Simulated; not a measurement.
Mt XXIII, configuration [Hg] 5f(5/2: 6, 7/2: 1) (not the ground configuration). Calculated with a radial shooting solver on a logarithmic mesh with Libxc functionals: Dirac Kohn-Sham, BLYP, spin-unpolarised, spherical densities, finite nucleus; Fermi nuclear charge, rms radius 6.02 fm (estimated from 0.836 A^(1/3) + 0.57 fm).

Unscreened Slater integrals over Kohn-Sham orbitals (cm^-1). Large and small components are both included.

integral          value
F0(5f7/2,5f7/2)  292820
F2(5f7/2,5f7/2)  152240
F4(5f7/2,5f7/2)  103250
F6(5f7/2,5f7/2)   77537
F0(5f7/2,5f5/2)  295010
F2(5f7/2,5f5/2)  153210
F4(5f7/2,5f5/2)  103870
G2(5f7/2,5f5/2)  152710
G4(5f7/2,5f5/2)  103580
G6(5f7/2,5f5/2)   77778
F0(5f7/2,6s1/2)  247660
G3(5f7/2,6s1/2)   60137
F0(5f7/2,5d5/2)  307190
F2(5f7/2,5d5/2)  159290
F4(5f7/2,5d5/2)  108210
G1(5f7/2,5d5/2)  197790
G3(5f7/2,5d5/2)  126330
G5(5f7/2,5d5/2)   91931
F0(5f5/2,5f5/2)  297260
F2(5f5/2,5f5/2)  154300
F4(5f5/2,5f5/2)  104600
F0(5f5/2,6s1/2)  248770
G3(5f5/2,6s1/2)   58143
F0(5f5/2,5d5/2)  309780
F2(5f5/2,5d5/2)  160890
F4(5f5/2,5d5/2)  109390
G1(5f5/2,5d5/2)  199390
G3(5f5/2,5d5/2)  127560
G5(5f5/2,5d5/2)   92856
F0(6s1/2,6s1/2)  223900
F0(6s1/2,5d5/2)  255140
G2(6s1/2,5d5/2)   49398
F0(5d5/2,5d5/2)  324640
F2(5d5/2,5d5/2)  171780
F4(5d5/2,5d5/2)  118420

Run time: the run behind this took 0.21 s on one thread (processor not recorded).
